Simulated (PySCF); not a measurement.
# Removing the step error of a finite difference

System: C2H6AlBrO (SMILES CC[O][AlH][Br]), singlet, at a GFN2-xTB geometry (such geometries of metal compounds can be far from the true shape). Level: HF/6-31G, polarisability (PySCF). Sums are taken with unrounded values, so a last digit can differ.

Second differences of the energy in a field along z gave a polarisability along z of 39.183 bohr³ at step 0.005 and 39.870 bohr³ at step 0.05 (atomic units).

### Question
Extrapolate to zero step.

### Answer
The leading error of a symmetric difference goes as h², so A(h) = A0 + c h². Then c = (39.870 - (39.183))/(0.05² - 0.005²) = 278 (atomic units) and A0 = 39.183 - c × 0.005² = 39.176 bohr³. The analytic value from the same program and level is 39.176 bohr³: the smaller step missed it by 0.007, the extrapolation by 0.000.
